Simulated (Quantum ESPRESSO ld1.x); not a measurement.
All-electron atom: Rn4+ in [Hg] 6p2.

Calculated with ld1.x of Quantum ESPRESSO 7.5: scalar-relativistic Kohn-Sham, LDA (Slater exchange, Perdew-Zunger correlation), spin-polarised, spherical densities, point nucleus; open shells are filled with parallel spins first.

Energy parts (Ry):
| part | energy |
|---|---|
| total | -47081.272 |
| kinetic | 54021.685 |
| electron-nucleus | -117924.449 |
| Hartree | 17633.469 |
| exchange-correlation | -811.976 |

Orbitals (lengths in bohr, moments of r in powers of bohr; r(max) is where P^2 peaks):
orbital  occ.  eigenvalue (Ry)  r(max)
1s up       1         -7248.58  0.0091
1s down     1         -7248.57  0.0091
2s up       1         -1322.68   0.054
2s down     1         -1322.68   0.054
2p up       3         -1122.03   0.045
2p down     3         -1122.03   0.045
3s up       1         -326.810   0.150
3s down     1         -326.807   0.150
3p up       3         -270.106   0.152
3p down     3         -270.103   0.152
3d up       5         -215.817   0.124
3d down     5         -215.814   0.124
4s up       1         -80.3156   0.337
4s down     1         -80.3109   0.337
4p up       3         -61.7532   0.357
4p down     3         -61.7482   0.357
4d up       5         -41.3936   0.363
4d down     5         -41.3881   0.363
4f up       7         -19.1868   0.319
4f down     7         -19.1809   0.319
5s up       1         -18.0505   0.716
5s down     1         -18.0381   0.716
5p up       3         -12.6045   0.801
5p down     3         -12.5902   0.801
5d up       5         -6.59424   0.932
5d down     5         -6.56671   0.932
6s up       1         -4.62675    1.61
6s down     1         -4.52692    1.59
6p up       2         -3.36399    1.90
6p down     0         -3.24991    1.90
7s up       0         -1.89978    3.35
5f up       0         -1.87199    1.63
7s down     0         -1.84623    3.41
5f down     0         -1.78138    1.58

The highest occupied level is 6p up at -45.769 eV. The density falls to 0.001 e/bohr^3 at r = 3.54 bohr. Spin moment in Bohr magnetons: 2. Summed over all electrons, <r^2> = 42.15 bohr^2, which gives a Langevin (diamagnetic) susceptibility term of -33.4 x 10^-6 cm^3/mol. For comparison, the ionisation energy in NIST's Atomic Spectra Database is 53 eV (theoretical). In exact Kohn-Sham theory the highest level is minus the ionisation energy, but local and semilocal functionals leave it too shallow, through self-interaction and a potential that decays too fast; potentials with the right tail come closer.

Beside tabulated values, note that scalar-relativistic runs lack spin-orbit coupling.

Timing: the calculation behind this took 1.1 s (wall time) on one thread (processor not recorded).
